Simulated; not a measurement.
`O=C(O)[CH2][GaH2]` + `CN[SiH3]` → `C[N]([SiH3])[GaH2]` + `CC(=O)O` at 600 K and 1 bar (ligand exchange at a Ga–C bond).

Calculated with an electronic-structure code (gas phase, PBE0-D4/def2-TZVP geometries, no zero-point term in ΔE). CCSD(T)/CBS is the MP2 limit (def2-TZVPP, def2-QZVPP) plus CCSD(T) − MP2 in def2-TZVPP, frozen cores. For Ga outer-core shells are correlated without core-valence functions, which leaves a few kJ/mol of doubt a bond. Scalar relativity is left out up to krypton. Each species was taken in one conformer, which may not be the lowest. Close contacts that the SMILES don't draw, and that count in the energies: Ga···O 2.50 Å in `O=C(O)[CH2][GaH2]`.

| species | CCSD(T)/CBS energy (Eh) | H − E (kJ/mol) | S (J/(mol·K)) |
| --- | --- | --- | --- |
| `O=C(O)[CH2][GaH2]` | -2153.40072 | 230.7 | 434.9 |
| `CN[SiH3]` | -386.04948 | 257.3 | 374.7 |
| `C[N]([SiH3])[GaH2]` | -2310.60002 | 284.4 | 456.5 |
| `CC(=O)O` | -228.87529 | 204.1 | 348.2 |

H − E and S are ideal-gas, rigid-rotor, harmonic terms from PBE0-D4/def2-TZVP, for one conformer and one mirror image of each species. 1 Eh = 2625.50 kJ/mol, R = 8.31446 J/(mol·K).

Question: By hand: ΔE, ΔH, ΔS and ΔG.

Answer: ΔE = (-2310.60002) + (-228.87529) − (-2153.40072) − (-386.04948) = -0.02511 Eh = -65.9 kJ/mol. Δ(H − E) = 284.4 + 204.1 − 230.7 − 257.3 = 0.5, so ΔH = -65.4 kJ/mol. ΔS = 456.5 + 348.2 − 434.9 − 374.7 = -4.9 J/(mol·K). ΔG = -65.4 − 600 × (-4.9)/1000 = -62.5 kJ/mol.

Question: By hand: the equilibrium constant, and the temperature at which ΔG would vanish if ΔH and ΔS stayed fixed.

Answer: log₁₀ K = −ΔG/(RT ln 10) = 5.4. ΔG = 0 at ΔH/ΔS = 13347 K, far beyond where these terms or the molecules hold.

The number of gas molecules stays the same, so ΔS is small and ΔH decides. A doubt of 5 kJ/mol in ΔE shifts log₁₀ K by 0.4 here. Other conformers and mirror images would add mixing entropy, several J/(mol·K) or more a flexible species. These are equilibria of isolated gas molecules and say nothing of rates. Largest T1 diagnostic: 0.015 (customary marks: 0.02 for closed shells, 0.045 for open ones).

Wall-clock times of runs on species here (8 to 12 atoms): PBE0-D4/def2-TZVPP single point (4 runs), 1.1 to 5.5 s each; PBE0-D4/def2-TZVP relaxation (4 runs), 22 to 51 s each; MP2/def2-QZVPP single point (4 runs), 8.5 to 39 s each; CCSD(T)/def2-TZVPP single point (4 runs), 15 s to 4 min each; PBE0-D4/def2-TZVP vibrational analysis (4 runs), 43 s to 2.9 min each. They ran on 2 to 4 threads of Arm Neoverse V2 (where recorded). Some hosts were shared, so the times are rough. The program was a development build.
